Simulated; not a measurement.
A set of 12 reactions (substitution), with CCSD(T)/CBS values in kJ/mol:

| reaction | ΔE |
| --- | --- |
| `CC([SiH3])I` + HCl → `CC(Cl)I` + SiH₄ | 63.6 |
| `O=CB[TeH]` + `OCC1CO1` → `O=COCC1CO1` + `B[TeH]` | -43.3 |
| `CCC(=O)CC` + CH₃NH₂ → `CCNC` + `CCC=O` | 54.3 |
| `O=COC=O` + `NCF` → `O=CNCF` + `O=CO` | -59.2 |
| `CC(=N)CF` + `N[Si](O)(F)Cl` → `CN[Si](O)(F)Cl` + `N=CCF` | 66.9 |
| `CNCC(F)(F)F` + `[OH][GeH3]` → `FC(F)(F)[O][GeH3]` + `CNC` | 1.1 |
| `F[SiH2]CC[SiH3]` + `OB[SiH3]` → `[SiH3]BOC[SiH3]` + `C[SiH2]F` | 45.2 |
| `C[CH2][AlH][I]` + `[OH][Ga]([SH])[SH]` → `C[O][Ga]([SH])[SH]` + `[CH3][AlH][I]` | 42.9 |
| `C=C[SiH](Cl)Br` + `C#CCO` → `C#CCOC=C` + `Cl[SiH2]Br` | 62.1 |
| `NC#CO` + `CNC` → `CN(C)C#CO` + NH₃ | -21.2 |
| `FC(F)[C@H](F)[C@@H](F)C(F)(F)F` + H–F → `FC(F)C(F)(F)F` + `FCC(F)F` | 33.0 |
| `[OH][AlH][CH2]S` + H–F → `[OH][AlH][CH2]F` + H₂S | 68.4 |

Computed with an electronic-structure code on PBE0-D4/def2-TZVP structures; ΔE is electronic, products minus reactants. CBS: MP2 limit from def2 TZ/QZ plus the TZ coupled-cluster correction, frozen cores. This one scheme is used for every species. DFT in def2-TZVPP. B3LYP here is the variant with VWN-RPA as its local correlation; programs differ in this. Elements past krypton have def2 core potentials. For Br, Ga, Ge, I, Te outer-core shells are correlated without core-valence functions, which leaves a few kJ/mol of doubt a bond. Scalar relativity is left out up to krypton. One conformer a species, not always the lowest.

Q: Give the mean, mean absolute and largest difference (level minus CCSD(T)/CBS, kJ/mol) for: PBE-D4, B3LYP-D4, ωB97X-V, ωB97M-V, B2PLYP, PBE, HF/def2-TZVPP, CCSD(T)/def2-TZVPP, HF/def2-QZVPP, MP2/def2-QZVPP, SCS-MP2/def2-QZVPP, HF/CBS(def2), MP2/CBS(def2), CCSD/CBS(def2). (Estimate.)

A: the program gave:
```
             level   mean  mean absolute  largest
            PBE-D4   -5.7            6.3    -13.9
          B3LYP-D4   -6.9            7.4    -16.3
           ωB97X-V   -5.9            6.6    -15.0
           ωB97M-V   -3.8            4.5    -11.7
            B2PLYP   -6.1            6.7    -17.2
               PBE   -7.2            8.4    -21.7
     HF/def2-TZVPP  -10.4           12.2    -35.8
CCSD(T)/def2-TZVPP   -2.4            2.8     -5.8
     HF/def2-QZVPP  -10.4           12.3    -36.3
    MP2/def2-QZVPP    1.9            3.5     11.0
SCS-MP2/def2-QZVPP   -1.2            1.7     -4.8
      HF/CBS(def2)  -10.4           12.3    -36.4
     MP2/CBS(def2)    2.9            4.3     13.3
    CCSD/CBS(def2)   -0.3            1.3     -3.3
```

The largest T1 diagnostic in the set is 0.017, for `O=COC=O` (customary mark 0.02).

CCSD(T)/CBS is a level of theory with its own doubt, and the functionals carry their triple-zeta basis error, so these figures describe this set and don't rank the functionals.

Wall times of runs on species here (2 to 16 atoms): PBE-D4/def2-TZVPP single point (46 runs), 0.2 to 11 s each on 2 to 5 threads, plus one NVIDIA H100 GPU for 4 of the runs; B97M-V/def2-TZVPP single point (39 runs), 0.45 to 18 s each on 2 to 5 threads, plus one NVIDIA H100 GPU for 3 of the runs; PBE0-D4/def2-TZVP relaxation (46 runs), 0.6 s to 5.3 min each on 2 to 5 threads, plus one NVIDIA H100 GPU for 5 of the runs; PBE0-D4/def2-TZVP vibrational analysis (39 runs), 1.2 s to 3.1 min each on 2 to 5 threads, plus one NVIDIA H100 GPU for 3 of the runs. They ran on various AMD EPYC, Arm Neoverse and Intel Xeon processors (where recorded). Some hosts and some GPUs were shared with other jobs. The program was a development build.
